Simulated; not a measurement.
Breaking the Si2–N1 bond in H5NSi (SMILES N[SiH3]) (multiplicity 1 held, fragments rigid). Energies count from the point at 1.724 Å.
Geometry at that point (charge 0, multiplicity 1):
```xyz
7

N      1.1401    -0.0792    -0.1102
Si    -0.5733     0.0471     0.0303
H      1.7367     0.6014     0.3334
H      1.5818    -0.9850    -0.1282
H     -1.1412    -0.2861     1.3661
H     -0.9523     1.4463    -0.2735
H     -1.1795    -0.8820    -0.9509
```

R- and RO- levels are restricted; in cc, def2 and unpolarised 6-31G sets they are followed outwards from rest. Active spaces are followed from a long bond inwards. Curves can end on different states.

Frozen-core correlation.

Codes used: unnamed code (Gaussian orbitals). Each number belongs to the level named beside it.

R-PBE/cc-pV(T+d)Z gives 546.2 kJ/mol for the energy at R = 5.516 Å.

Question: Predict the shift from PBE, with its sign, for: R-r2SCAN/cc-pV(T+d)Z, R-wB97X-V/cc-pV(T+d)Z, R-MP2/cc-pV(T+d)Z, R-CCSD(T)/cc-pV(T+d)Z, SC-NEVPT2 on CASSCF(2,2)/cc-pV(T+d)Z, FIC-MRCISD+Q on CASSCF(2,2)/cc-pV(T+d)Z.

Answer: R-r2SCAN/cc-pV(T+d)Z 46.4; R-wB97X-V/cc-pV(T+d)Z 224.0; R-MP2/cc-pV(T+d)Z -127.3; R-CCSD(T)/cc-pV(T+d)Z -159.8; SC-NEVPT2 on CASSCF(2,2)/cc-pV(T+d)Z -91.5; FIC-MRCISD+Q on CASSCF(2,2)/cc-pV(T+d)Z -107.2 kJ/mol. 2 of 6 lie above PBE; the widest gap is to R-wB97X-V/cc-pV(T+d)Z. With the bond this far stretched, restricted CCSD(T), like restricted MP2, breaks down and here falls below both multireference levels, which is a failure of the method and not the bond's true energy.

Doubts at one or more of the structures used: a restricted determinant that unrestricted orbitals would lower (R-PBE/cc-pV(T+d)Z, R-r2SCAN/cc-pV(T+d)Z, R-wB97X-V/cc-pV(T+d)Z, R-MP2/cc-pV(T+d)Z, R-CCSD(T)/cc-pV(T+d)Z); other coupled-cluster roots lie near (R-CCSD(T)/cc-pV(T+d)Z).

The program is a code for electronic structure.
